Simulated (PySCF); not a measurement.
# Circular dichroism and optical rotation of `Cl/C=C1/C[C@H](Cl)[Si@@H]1Cl`, C₄H₅Cl₃Si

Method used: TDDFT CAM-B3LYP/aug-cc-pVDZ circular dichroism and optical rotation, one conformer, gas phase (PySCF 2.14.0). Geometry: GFN2-xTB.

Input:
```
{"job": {"kind": "ecd", "xc": "CAM-B3LYP", "basis": "aug-cc-pVDZ", "nstates": 16}, "charge": 0, "multiplicity": 1}
Cl     1.065807    -1.596749    -2.755586
C      0.238212    -1.667239    -1.250750
C      0.139196    -0.615425    -0.456317
C     -0.554914    -0.528947     0.884381
C     -0.240154     0.943549     1.209190
Cl    -1.712293     1.928826     1.442336
Si     0.701086     1.192039    -0.471575
Cl    -0.155444     2.405578    -1.799573
H     -0.180851    -2.639617    -1.032174
H     -1.625380    -0.715124     0.803431
H     -0.142972    -1.220889     1.618574
H      0.336037     1.062432     2.124337
H      2.127282     1.452053    -0.334002
```
Coordinates are in Å.

Command: `OMP_NUM_THREADS=1 python excited_run.py task.json out`

Q: What does the run print?

A: H and L stand for HOMO and LUMO.
```
coarse grid: 13944 points
cycle   1  E = -1825.4272138288  dE =  1.335e+00  |g| = 4.148e-01  |ddm| = 1.207e+01
cycle   2  E = -1825.4433043708  dE = -1.609e-02  |g| = 3.903e-01  |ddm| = 2.731e+00
cycle   3  E = -1825.4824922152  dE = -3.919e-02  |g| = 5.230e-02  |ddm| = 1.233e+00
cycle   4  E = -1825.4831361595  dE = -6.439e-04  |g| = 2.743e-02  |ddm| = 2.268e-01
cycle   5  E = -1825.4833315466  dE = -1.954e-04  |g| = 6.820e-03  |ddm| = 1.161e-01
cycle   6  E = -1825.4833436017  dE = -1.206e-05  |g| = 2.930e-03  |ddm| = 2.391e-02
cycle   7  E = -1825.4833459274  dE = -2.326e-06  |g| = 6.962e-04  |ddm| = 8.696e-03
final grid: 118856 points
cycle   8  E = -1825.5149376120  dE = -1.356e-05  |g| = 3.645e-03  |ddm| = 1.374e-01
cycle   9  E = -1825.5149362433  dE =  1.369e-06  |g| = 4.299e-03  |ddm| = 2.325e-02
cycle  10  E = -1825.5149412085  dE = -4.965e-06  |g| = 4.151e-04  |ddm| = 1.058e-02
cycle  11  E = -1825.5149412454  dE = -3.687e-08  |g| = 1.625e-04  |ddm| = 1.496e-03
cycle  12  E = -1825.5149412523  dE = -6.951e-09  |g| = 4.567e-05  |ddm| = 6.089e-04
cycle  13  E = -1825.5149412529  dE = -5.875e-10  |g| = 1.004e-05  |ddm| = 1.766e-04
converged SCF energy = -1825.5149412529

Singlet excitations and rotatory strengths (1e-40 esu^2 cm^2)
state   eV       nm     f(len)   f(vel)    R(len)    R(vel)   main configurations
  1   5.5898   221.8  0.11515  0.11465   -23.655   -23.237   H->L 0.47, H-1->L 0.42
  2   5.6695   218.7  0.15814  0.15393    52.513    52.481   H->L 0.49, H-1->L 0.42
  3   6.1267   202.4  0.00116  0.00157    -0.076    -0.550   H-3->L 0.52, H-2->L 0.31
  4   6.4227   193.0  0.00438  0.00430     4.840     4.808   H->L+2 0.42, H->L+5 0.12, H->L+7 0.12
  5   6.4904   191.0  0.00508  0.00501    15.775    15.641   H-2->L 0.44, H-3->L 0.30, H-4->L 0.10
  6   6.5683   188.8  0.00169  0.00166    -1.287    -1.293   H->L+1 0.74
  7   6.7065   184.9  0.01626  0.01711     5.752     6.243   H-1->L+1 0.30, H-1->L+2 0.18, H-4->L 0.11
  8   6.8005   182.3  0.00056  0.00051     3.105     2.572   H-4->L 0.59
  9   6.9057   179.5  0.00592  0.00592   -10.185   -10.260   H->L+4 0.26, H->L+3 0.21, H->L+2 0.14
 10   7.1757   172.8  0.00317  0.00310    -3.797    -3.409   H->L+5 0.31, H->L+4 0.28, H->L+3 0.15
 11   7.2216   171.7  0.02816  0.02851   -19.880   -20.231   H-1->L+1 0.26, H-1->L+3 0.17, H-1->L+5 0.17
 12   7.2252   171.6  0.01078  0.01040   -11.806   -11.801   H-5->L 0.22, H-1->L+3 0.10, H-1->L+1 0.10
 13   7.3880   167.8  0.02283  0.02352     8.316     8.466   H-2->L+1 0.30, H-2->L+2 0.20, H-2->L+5 0.08
 14   7.4818   165.7  0.00243  0.00223     0.752     1.066   H->L+3 0.20, H->L+5 0.19, H-5->L 0.11
 15   7.5355   164.5  0.01122  0.01180    11.258    11.502   H-5->L 0.26, H-1->L+4 0.09, H-1->L+3 0.08
 16   7.6671   161.7  0.03635  0.03693   -57.783   -58.223   H-3->L+2 0.20, H-3->L+1 0.19, H-3->L+5 0.15

Specific rotation (deg / (dm g/mL))
    nm     length   length(OI)   velocity    alpha(len)  alpha(vel)
  633.0     173.29     178.89     179.64      115.519    115.334
  589.3     204.41     210.98     211.80      116.081    115.894
  546.0     244.86     252.68     253.56      116.792    116.603
  436.0     432.77     446.21     447.07      119.848    119.647
  405.0     530.86     547.14     547.79      121.307    121.100
  365.0     724.36     746.08     746.06      123.970    123.750
  355.0     791.66     815.23     814.90      124.839    124.615
```

Singlets 11 and 12 lie within 0.01 eV of each other, so their separate moments and overlaps can depend on how they mix.

It took 3.9 min wall time on 1 thread of an Arm Neoverse V1, shared host, peak memory 1.2 GiB.
